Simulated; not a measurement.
Consider the ligand exchange at a B–C bond: `BC[O][AlH][Cl]` + `C=CCN[SiH3]` → `BN([SiH3])CC=C` + `C[O][AlH][Cl]`.

Calculated with an electronic-structure code (gas phase, PBE0-D4/def2-TZVP geometries, no zero-point term in ΔE). CCSD(T)/CBS is the MP2 limit (def2-TZVPP, def2-QZVPP) plus CCSD(T) − MP2 in def2-TZVPP, frozen cores. DFT in def2-TZVPP. B3LYP here is the variant with VWN-RPA as its local correlation; programs differ in this. One conformer a species, not always the lowest.

Task: Is it downhill or uphill in electronic energy at CCSD(T)/CBS, and by how much? (Best estimate.)

Result: the program gave: Downhill: ΔE = -1.53 eV.

Task: What do these levels give: r2SCAN-D4, PBE0-D4, ωB97M-V, B2PLYP, r2SCAN, B3LYP, HF/def2-TZVPP, CCSD(T)/def2-TZVPP, MP2/def2-QZVPP, SCS-MP2/def2-QZVPP, HF/CBS(def2), CCSD/CBS(def2)? (An estimate is asked.)

Result: Computed: r2SCAN-D4 -1.48, PBE0-D4 -1.47, ωB97M-V -1.49, B2PLYP -1.51, r2SCAN -1.47, B3LYP -1.45, HF/def2-TZVPP -1.40, CCSD(T)/def2-TZVPP -1.56, MP2/def2-QZVPP -1.58, SCS-MP2/def2-QZVPP -1.56, HF/CBS(def2) -1.40, CCSD/CBS(def2) -1.50 eV.

Largest T1 diagnostic among the species: 0.012.

The D4 term adds −0.05 eV with B3LYP and −0.03 eV with PBE0; it sums over pairs of atoms, weighted by their polarisabilities, and B3LYP, whose exchange is more repulsive, gets the larger term. In def2-TZVPP, CCSD(T) changes the Hartree–Fock value by −0.16 eV (the triples alone add −0.03 eV) and MP2 changes it by −0.20 eV.

Wall times of runs on species here (8 to 16 atoms): PBE0-D4/def2-TZVPP single point (4 runs), 2 to 4.2 s each; B97M-V/def2-TZVPP single point (3 runs), 5.5 to 13 s each; PBE0-D4/def2-TZVP relaxation (4 runs), 20 to 67 s each; CCSD(T)/def2-TZVPP single point (4 runs), 38 s to 6.2 min each. They ran on 2 to 4 threads of AMD EPYC 9R45 or Arm Neoverse V1 (where recorded). Some hosts were shared, and the program was a development build.
